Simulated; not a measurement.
Cartesian coordinates (Å):
```xyz
71

Si     0.2521    -0.0249    -0.0049
Si    -1.1299    -1.3741     1.2906
Si    -1.1451     1.2586    -1.3473
Si     1.4928    -1.4191    -1.4205
Si     1.4957     1.3779     1.3973
Si    -2.5853    -2.7824     0.0942
Si    -2.6839     0.0368    -2.6437
Si    -2.6358    -0.1071     2.5567
Si    -2.5750     2.6519    -0.1167
Si    -0.0357    -2.6865    -2.7119
Si     0.1490    -2.6997     2.7542
Si     0.1247     2.6420    -2.7642
Si    -0.0268     2.6432     2.6925
Si     2.8370    -2.7642    -0.0372
Si     2.8526    -0.0388    -2.7637
Si     2.8686     0.0160     2.7436
Si     2.8199     2.7414     0.0136
Si    -3.9471    -1.5438    -1.4017
Si    -3.9723     1.4231     1.3296
Si    -1.3870    -4.1404    -1.4096
Si    -1.4870    -1.3932    -4.0792
Si    -1.4966     1.3428     4.0322
Si    -1.4344     4.0536     1.4033
Si     1.5983    -4.0785     1.4977
Si     1.6174    -1.4449     4.1085
Si     1.6067     1.4233    -4.1354
Si     1.5471     4.0437    -1.5024
Si     4.1694    -1.4567     1.4293
Si     4.1519     1.4555    -1.4709
H      0.7748    -3.5580    -3.6441
H     -0.7612    -3.5478     3.6091
H     -0.8062     3.4904    -3.6041
H      0.7539     3.5353     3.6300
H      3.7667    -0.8830    -3.6194
H      3.7730     0.8734     3.5966
H     -4.5184    -2.5207    -2.4057
H     -5.1176    -0.9139    -0.6945
H     -5.0964     0.7475     0.5946
H     -4.5875     2.3856     2.3209
H     -2.3442    -4.8082    -2.3682
H     -0.5439    -5.2062    -0.7658
H     -2.4215    -2.3744    -4.7465
H     -0.7089    -0.6816    -5.1517
H     -2.4656     2.3106     4.6730
H     -0.7521     0.6331     5.1293
H     -2.4284     4.6833     2.3512
H     -0.6489     5.1583     0.7507
H      0.8677    -5.2163     0.8384
H      2.6023    -4.6830     2.4555
H      0.9073    -0.7162     5.2165
H      2.5931    -2.4096     4.7415
H      0.9023     0.7107    -5.2557
H      2.5785     2.4083    -4.7421
H      0.7889     5.1547    -0.8261
H      2.5259     4.6919    -2.4571
H      4.8148    -2.4270     2.3957
H      5.2853    -0.7448     0.7136
H      5.2920     0.7707    -0.7675
H      4.7624     2.4411    -2.4447
O     -3.4419    -3.6099     1.2984
H     -3.6257    -3.0048     2.0571
O      3.7613     3.6866     1.0701
H      4.4001     4.2700     0.6207
O     -3.5811     3.3893    -1.3141
H     -3.1205     4.0971    -1.8049
O      3.7894    -3.6986    -1.0934
H      4.3980    -4.3127    -0.6432
O     -3.6237     1.2204    -3.4128
H     -3.8126     1.9682    -2.7969
O     -3.5936    -1.3766     3.2298
H     -4.3777    -1.0884     3.7332
```
Charge 0, multiplicity 1.

Question: Give the dipole moment, total energy, HOMO–LUMO gap, LUMO and HOMO at the level the program with PBE0-D3(BJ)/def2-SVP // PBE-D3(BJ)/def2-SVP.

Answer: 
- dipole moment = 3.80 D
- total energy = -8862.1954 Ha
- HOMO–LUMO gap = 4.73 eV
- LUMO = -2.07 eV
- HOMO = -6.80 eV
